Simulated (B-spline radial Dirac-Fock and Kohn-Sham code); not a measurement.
# Two-hole binding energies of Cm⁴⁵⁺

System: Cm⁴⁵⁺ in the configuration [Kr] 4d10 4f5.

Method: relaxed Dirac-Fock hole states (ΔSCF) with Breit and QED corrections and a finite nucleus. Computed with a B-spline atomic structure program. U is the two-hole binding energy less the two single-hole energies, the effective repulsion of the holes after relaxation. Each two-hole energy is an average over J within one jj subconfiguration.

```
          holes  E(a) (eV)  E(b) (eV)  E(ab) (eV)  U (eV)
           1s⁻²   130223.2   130223.2    262702.0  2255.6
   1s⁻¹ 2p3/2⁻¹   130223.2    20952.3    151703.7   528.2
   1s⁻¹ 3p1/2⁻¹   130223.2     7895.0    138378.3   260.1
   2s⁻¹ 2p3/2⁻¹    26514.4    20952.3     47812.2   345.5
   2s⁻¹ 3d3/2⁻¹    26514.4     6173.7     32886.6   198.5
2p1/2⁻¹ 3p3/2⁻¹    25636.4     6780.8     32604.4   187.2
   2p3/2⁻¹ 3s⁻¹    20952.3     8289.5           ?       ?
2p3/2⁻¹ 3p1/2⁻¹    20952.3     7895.0     29049.0   201.7
2p3/2⁻¹ 3d3/2⁻¹    20952.3     6173.7     27326.0   200.0
2p3/2⁻¹ 3d5/2⁻¹    20952.3     5955.6     27095.0   187.1
        3d3/2⁻²     6173.7     6173.7     12505.5   158.1
3d3/2⁻¹ 3d5/2⁻¹     6173.7     5955.6     12285.9   156.5
        4d3/2⁻²     2664.4     2664.4      5402.0    73.2
        4d5/2⁻²     2600.6     2600.6      5272.9    71.8
```

**Question.** Give the missing two-hole energy and U.

**Answer.** E(ab) = 29428.7 eV and U = 186.9 eV.
